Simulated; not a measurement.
All-electron atom: Ce+ in [Xe] 4f1 5d2 (the NIST ground configuration).

Calculated with a radial shooting solver on a logarithmic mesh with Libxc functionals: non-relativistic Kohn-Sham, PBE, spin-polarised, spherical densities, point nucleus; open shells are filled with parallel spins first (spin-orbit coupling, left out, can overturn this in heavy ions); relativity is left out, which matters for an element this heavy.

Energy parts (eV):
part                      energy
total                 -233176.06
kinetic                233099.74
electron-nucleus      -551804.19
Hartree                 91032.26
exchange-correlation    -5503.87

Orbitals (lengths in bohr, moments of r in powers of bohr; r(90%) holds 90 % of the orbital's charge):
| orbital | occ. | eigenvalue (eV) | <r> | r(90%) |
|---|---|---|---|---|
| 1s up | 1 | -38303.34 | 0.02618 | 0.0465 |
| 1s down | 1 | -38303.35 | 0.02618 | 0.0465 |
| 2s up | 1 | -5958.308 | 0.1121 | 0.172 |
| 2s down | 1 | -5958.243 | 0.1121 | 0.172 |
| 2p up | 3 | -5635.559 | 0.09528 | 0.154 |
| 2p down | 3 | -5635.513 | 0.09528 | 0.154 |
| 3s up | 1 | -1284.389 | 0.2935 | 0.429 |
| 3s down | 1 | -1284.042 | 0.2934 | 0.429 |
| 3p up | 3 | -1144.888 | 0.2834 | 0.423 |
| 3p down | 3 | -1144.565 | 0.2833 | 0.423 |
| 3d up | 5 | -885.1117 | 0.2542 | 0.397 |
| 3d down | 5 | -884.8488 | 0.2542 | 0.396 |
| 4s up | 1 | -260.9763 | 0.6678 | 0.957 |
| 4s down | 1 | -260.1140 | 0.6677 | 0.957 |
| 4p up | 3 | -208.9141 | 0.6880 | 0.999 |
| 4p down | 3 | -208.0512 | 0.6879 | 0.999 |
| 4d up | 5 | -117.6363 | 0.7411 | 1.11 |
| 4d down | 5 | -116.7657 | 0.7410 | 1.11 |
| 4f up | 1 | -12.5114 | 1.040 | 1.78 |
| 4f down | 0 | -11.5552 | 1.033 | 1.76 |
| 5s up | 1 | -40.9324 | 1.600 | 2.30 |
| 5s down | 1 | -39.8051 | 1.594 | 2.29 |
| 5p up | 3 | -26.9845 | 1.801 | 2.63 |
| 5p down | 3 | -25.7647 | 1.794 | 2.62 |
| 5d up | 2 | -7.9478 | 2.739 | 4.26 |
| 5d down | 0 | -6.6350 | 2.761 | 4.31 |

The highest occupied level is 5d up at -7.948 eV. The configuration is held as typed, so some empty levels lie below it. Spin moment in Bohr magnetons: 3. The density falls to 0.001 e/bohr^3 at r = 4.31 bohr. Virial ratio -V/T = 2.00033.

Cost: the run behind this took 1.2 s of wall time on one thread (processor not recorded).
